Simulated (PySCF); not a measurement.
Computed with PySCF with PBE-D3(BJ)/def2-TZVP // r2SCAN-D4/def2-TZVP. All species are isolated molecules in the gas phase. One relaxed conformer stands for a flexible species; it need not be the lowest. Excitations are Tamm–Dancoff values on a coarser integration grid. The basis has no diffuse functions, so Rydberg states are missing or too high.

Reference species (SMILES): `[H]/N=C/N=C` (C–N–C–N torsion 52°) (neutral, multiplicity 1).

- HOMO–LUMO gap = 3.96 eV
- T1 excitation (TDA) = 3.62 eV

Changed species: `N=C=CN`.

Q: Give the shifts of the HOMO–LUMO gap and T1 excitation (TDA).

A: the HOMO–LUMO gap falls by 0.84 eV, to 3.12 eV; the T1 excitation (TDA) drops by 0.78 eV, to 2.84 eV.
